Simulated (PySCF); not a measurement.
# Shifts of the heteroatoms

Bonds (- single, = double, # triple, : aromatic): N1-Si2, Si2-N3, Si2-C4, C4-C5, C5-F6, C5=C7, C7-F8, C7-F9. N1 carries H10, H11; Si2 carries H12; N3 carries H13, H14; C4 carries H15, H16.

- geometry from GFN2-xTB
- σ from GIAO-PBE0/pcSseg-1
- program: PySCF
- one conformer, in vacuum, non-relativistic, rapidly exchanging positions averaged

Task: Predict the 19F NMR data.

Result: 
```csv
atoms,environment,σ (ppm),δ (ppm)
F8,vinylic fluorine,280.8,-107.4
F9,vinylic fluorine,303.6,-128.0
F6,vinylic fluorine,352.1,-171.8
```

Shieldings were converted by a linear fit to measured shifts: 19F: δ = 146.13 − 0.903σ +14.6 on sp3 carbon (rms 6.0 ppm, 223 shifts, 7.0 ppm with the 5 outliers that the fit left out vs CFCl3, solution or neat liquid). Occasional misses reach two or three times the rms, and more in compound classes unlike the fitted ones.

On a 500 MHz spectrometer 19F resonates near 470.5 MHz, so 1 ppm is 470.5 Hz.

Task: Where does 29Si resonate?

Result: 
| atoms | environment | σ (ppm) | δ (ppm) |
| --- | --- | --- | --- |
| Si2 | silicon bonded to C, 2 N, H | 374.3 | -27.7 |

Shieldings were converted by a linear fit to measured shifts: 29Si (scatter 8.9 ppm rms, 25.8 ppm with the 6 outliers that the fit left out vs TMS, solution or neat liquid). Occasional misses reach two or three times the rms, and more in compound classes unlike the fitted ones.

On a 600 MHz spectrometer 29Si resonates near 119.2 MHz, so 1 ppm is 119.2 Hz.

Task: Where does 15N resonate?

Result: 
```
atoms                 environment  σ (ppm)  δ (ppm)
N1/N3  nitrogen bonded to Si, 2 H    249.1   -377.6
```

Shieldings were converted by a linear fit to measured shifts: 15N: δ = -148.07 − 0.921σ (rms 6.3 ppm, 71 shifts vs CH3NO2, solution or neat liquid). A few per cent of atoms miss by over 2 rms, more outside the fitted compound classes.

On a 400 MHz spectrometer 15N resonates near 40.5 MHz, so 1 ppm is 40.5 Hz.

The PBE0/pcSseg-1 NMR shielding run behind this (16 atoms in its input) took 61 s of wall time on one thread of Arm Neoverse N1, with a peak memory of 0.85 GiB. The host was shared with other jobs.
